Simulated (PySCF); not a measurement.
A PySCF script (with the pyscf-properties extension) for the NMR shieldings of `C[Si](C)(C)[O][GaH3-]`, [C3H12GaOSi]-, on a GFN2-xTB geometry:

```python
import basis_set_exchange as bse
import numpy as np
from pyscf import gto, dft
from pyscf.prop import nmr

atoms = """
C    -0.444956   -1.334965    1.526425
Si   -0.361815   -0.039461    0.114066
C    -1.475911   -0.681230   -1.309650
C    -1.165388    1.571234    0.777830
O     1.130011    0.206836   -0.372794
Ga    2.865986    0.415040   -0.927038
H    -1.468858   -1.546711    1.824919
H     0.093521   -0.986907    2.403117
H     0.012650   -2.269516    1.215807
H    -1.119759   -1.638967   -1.677982
H    -2.507015   -0.808262   -0.988872
H    -1.468723    0.010706   -2.146889
H    -1.209164    2.330461    0.002492
H    -2.178061    1.399626    1.134628
H    -0.586430    1.980970    1.600301
H     2.815533    1.207103   -2.270670
H     3.454845   -1.018821   -1.112761
H     3.604773    1.209180    0.195415
"""
names = dict.fromkeys(["C", "Si", "O", "Ga", "H"], "pcSseg-1")
basis = {el: gto.basis.parse(bse.get_basis(n, elements=[el], fmt="nwchem")) for el, n in names.items()}
mol = gto.M(atom=atoms, basis=basis, charge=-1, verbose=0)
mf = dft.RKS(mol, xc="PBE0")
mf.grids.level = 2
mf.grids.alignment = dft.numint.BLKSIZE   # the property module wants whole blocks of grid points
mf.conv_tol = 1e-9
mf.kernel()

calc = nmr.RKS(mf)   # GIAO
C = mf.mo_coeff
Co = C[:, mf.mo_occ > 0]
resp = mf.gen_response(singlet=True, hermi=2)
def vind(x):   # induced exchange potential for any number of trial vectors
    d = np.einsum("pi,xij,qj->xpq", C, 2 * x.reshape(-1, C.shape[1], Co.shape[1]), Co, optimize=True)
    return np.einsum("xpq,pi,qj->xij", resp(d - d.transpose(0, 2, 1)), C, Co, optimize=True).ravel()
mo1, _ = nmr.rhf.solve_mo1(calc, with_cphf=vind)
sigma = calc.kernel(mo1)
for i, s in enumerate(sigma):   # ppm
    print("%2d %-2s %9.2f" % (i, mol.atom_pure_symbol(i), np.trace(s) / 3))
```

Problem. What does it print?

Solution. 
```
 0 C     183.51
 1 Si    371.17
 2 C     183.40
 3 C     183.32
 4 O     298.73
 5 Ga   1519.40
 6 H      32.60
 7 H      31.91
 8 H      31.84
 9 H      31.89
10 H      32.61
11 H      31.85
12 H      31.90
13 H      32.61
14 H      31.86
15 H      27.66
16 H      27.65
17 H      27.66
```

These numbers come from an equivalent density-fitted implementation of the same equations, which agrees with the script to about 0.01 ppm for H and up to a few tenths of a ppm for heavy atoms, so last digits may differ.

Relativistic effects, spin–orbit coupling among them, are left out; they matter for Ga and for the light atoms bonded to it.

Size and cost of the density-fitted run: 193 basis functions, 32 s wall time on 1 thread of an Arm Neoverse V1, shared host; peak memory 0.83 GiB.
